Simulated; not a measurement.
All-electron atom: the astatine ion At+ in [Hg] 6p4. All-electron calculation, scalar-relativistic Kohn-Sham, SCAN, spin-polarised, spherical densities, finite nucleus; open shells are filled with parallel spins first (spin-orbit coupling, left out, can overturn this in heavy ions); meta-GGA in the generalised Kohn-Sham scheme; Fermi nuclear charge, rms radius 5.5391 fm. Program: a radial shooting solver on a logarithmic mesh with Libxc functionals.

Radial electron density D(r) = 4 pi r^2 rho(r):

r (bohr)  D(r) (e/bohr)   spin D(r)
0.001972          36.27   -0.000132
0.002296          43.54   -0.000144
0.002673          51.79   -0.000148
0.003112          60.95   -0.000137
0.003623          70.84  -0.0000990
0.004217          81.17  -0.0000154
0.00487           90.95    0.000130
0.00567           100.7    0.000392
0.006601          109.2    0.000820
0.007684          115.6     0.00149
0.008946          119.3     0.00250
0.01041           119.9     0.00398
0.01212           117.6     0.00605
0.01411           113.2     0.00884
0.01643           108.6      0.0124
0.01898           106.1      0.0163
0.02209           107.8      0.0207
0.02572           115.4      0.0247
0.02994           128.6      0.0270
0.03485           144.5      0.0264
0.04058           157.8      0.0217
0.04724           163.1      0.0132
0.05499           157.7     0.00314
0.06402           144.5    -0.00349
0.07393           132.1    -0.00146
0.08607           128.0      0.0119
0.1002            136.1      0.0324
0.1167            149.4      0.0473
0.1358            153.8      0.0426
0.1581            140.2      0.0186
0.184             114.1    -0.00232
0.2143            93.14     0.00833
0.2494            90.02      0.0526
0.2881            99.53      0.0900
0.3354            106.1      0.0774
0.3904            96.04      0.0198
0.4545            72.67    -0.00652
0.5291            49.65      0.0672
0.616             36.17       0.190
0.7171            30.97       0.241
0.8348            28.06       0.151
0.9718            23.31     -0.0136
1.122             17.39     -0.0505
1.307             11.83       0.191
1.521             8.095       0.564
1.771             5.833       0.915
2.061             4.350        1.12
2.4               3.110        1.06
2.794             2.004       0.792
3.252             1.115       0.471
3.786            0.5161       0.222
4.373            0.2051      0.0868
5.091           0.06141      0.0245
5.926           0.01412     0.00506
6.899          0.002410    0.000728
8.032         0.0002939   0.0000679

D(r) has 4 maxima, at r = 0.00993, 0.0472, 0.132, 0.333 bohr, and minima at 0.0196, 0.0840, 0.236 bohr, inside which lie 1.87, 10.96, 30.00 electrons.

Run time: the calculation behind this took 0.48 s on one thread (processor not recorded).
